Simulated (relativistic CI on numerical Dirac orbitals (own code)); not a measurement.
## Electric-dipole transitions in Cm17+

Computed by Dirac-Coulomb-Breit CI, orbitals from a KLI potential per configuration, a model potential for QED, unscaled Slater integrals (own radial code, finite nucleus).

CI space (outside the closed core [Kr] 4d10 4f14 5s2): 5p6 5d10 6s, 5p6 5d10 6p, 5p6 5d10 5f, 5p6 5d10 6d, 5p6 5d9 6s 5f, 5p6 5d10 6f, 5p6 5d9 6s2, 5p6 5d10 6g, 5p6 5d10 7s, 5p6 5d10 5g, 5p6 5d9 6s 5g, 5p6 5d9 6s 6p, 5p6 5d10 7p, 5p5 5d10 6s 5f, 5p6 5d10 7d, 5p6 5d10 8s, 5p6 5d9 6s 6d, 5p6 5d10 8p. Double excitations out of closed p, d and f shells are left out; levels of such configurations are missing from the list, as are those of other unlisted configurations, and high levels can miss mixing partners.

| λ vac (nm) | Lower | Upper | A (s⁻¹) | gf | Branching (%) |
| --- | --- | --- | --- | --- | --- |
| 7.3790 | 5p6 5d10 6s 2S_1/2 [1] | 5p6 5d9 6s 5f 2P°_3/2 [75] | 6.50e+12 | 2.12e+01 | 99.8 |
| 7.4215 | 5p6 5d10 6s 2S_1/2 [1] | 5p6 5d9 6s 5f 2P°_1/2 [74] | 5.96e+12 | 9.84e+00 | 99.9 |
| 7.9844 | 5p6 5d10 6s 2S_1/2 [1] | 5p6 5d10 7p 2P°_3/2 [66] | 5.81e+11 | 2.22e+00 | 87.4 |
| 9.3174 | 5p6 5d9 6s 5f 4H°_13/2 [16] | 5p5 5d10 6s 5f 4G_11/2 [165] | 4.59e+11 | 7.17e+00 | 46.2 |
| 9.3232 | 5p6 5d9 6s 5f 4H°_11/2 [14] | 5p5 5d10 6s 5f 4G_9/2 [162] | 4.35e+11 | 5.67e+00 | 42.8 |
| 10.774 | 5p6 5d9 6s 5f 4H°_9/2 [15] | 5p6 5d9 6s 5g 2I_11/2 [132] | 5.14e+11 | 1.07e+01 | 86.7 |
| 10.806 | 5p6 5d9 6s 5f 4H°_11/2 [14] | 5p6 5d9 6s 5g 4I_13/2 [127] | 5.15e+11 | 1.26e+01 | 86.4 |
| 10.933 | 5p6 5d9 6s 5f 4H°_13/2 [16] | 5p6 5d9 6s 5g 4I_15/2 [125] | 5.87e+11 | 1.68e+01 | 100.0 |
| 10.935 | 5p6 5d9 6s 5f 2H°_11/2 [24] | 5p6 5d9 6s 5g 2I_13/2 [133] | 4.87e+11 | 1.22e+01 | 83.3 |
| 10.968 | 5p6 5d10 5f 2F°_5/2 [2] | 5p6 5d10 5g 2G_7/2 [44] | 5.49e+11 | 7.91e+00 | 96.5 |
| 10.982 | 5p6 5d9 6s 5f 2H°_11/2 [47] | 5p6 5d9 6s 5g 2I_13/2 [148] | 5.78e+11 | 1.46e+01 | 99.7 |
| 11.025 | 5p6 5d9 6s 5f 4G°_11/2 [27] | 5p6 5d9 6s 5g 4H_13/2 [135] | 4.81e+11 | 1.23e+01 | 82.9 |
| 11.182 | 5p6 5d10 5f 2F°_7/2 [3] | 5p6 5d10 5g 2G_9/2 [43] | 5.48e+11 | 1.03e+01 | 100.0 |
| 18.518 | 5p6 5d10 6p 2P°_1/2 [4] | 5p6 5d10 6d 2D_3/2 [6] | 1.47e+11 | 3.03e+00 | 67.9 |
| 22.193 | 5p6 5d9 6s2 2D_5/2 [8] | 5p6 5d9 6s 6p 2D°_5/2 [69] | 1.21e+11 | 5.37e+00 | 96.0 |
| 22.599 | 5p6 5d9 6s2 2D_3/2 [9] | 5p6 5d9 6s 6p 2F°_5/2 [77] | 1.18e+11 | 5.42e+00 | 99.4 |
| 22.731 | 5p6 5d9 6s2 2D_5/2 [8] | 5p6 5d9 6s 6p 2F°_7/2 [68] | 1.17e+11 | 7.24e+00 | 98.7 |
| 22.932 | 5p6 5d10 6d 2D_3/2 [6] | 5p6 5d10 6f 2F°_5/2 [59] | 1.32e+11 | 6.26e+00 | 93.9 |
| 24.304 | 5p6 5d10 6d 2D_5/2 [7] | 5p6 5d10 6f 2F°_7/2 [60] | 1.23e+11 | 8.73e+00 | 98.3 |
| 26.302 | 5p6 5d10 6p 2P°_3/2 [5] | 5p6 5d10 6d 2D_5/2 [7] | 7.51e+10 | 4.67e+00 | 55.7 |

Terms are leading LS components. Brackets give the number of a level in order of energy, since labels repeat. The list gives strong lines, with weight on those to low levels, without lines whose two gauges differ by over a factor of 2.5, among the lowest 175 of 183 levels, so that lines to higher ones, which can be the strongest, are missing. Levels whose partners in the same complex of configurations lie outside the list can be far off, and so can their lines. Rates are taken at the computed energies, electric ones in the length gauge.

At this charge transitions that keep the count of f electrons are usually good to a few per cent. Levels that differ in their count of f electrons can be misplaced by several ten thousand cm⁻¹, since the correlation energy of f electrons is missing or only estimated; rates across such gaps can be off by orders of magnitude.

LS names give the leading component of a level, which can be under half, so a name can repeat, a term be missing and a line seem to break the LS rules.

The calculation behind this took 2.2 s of wall time on one thread of Intel Xeon 6975P-C (Granite Rapids). The host was shared with other jobs, which can slow a run.
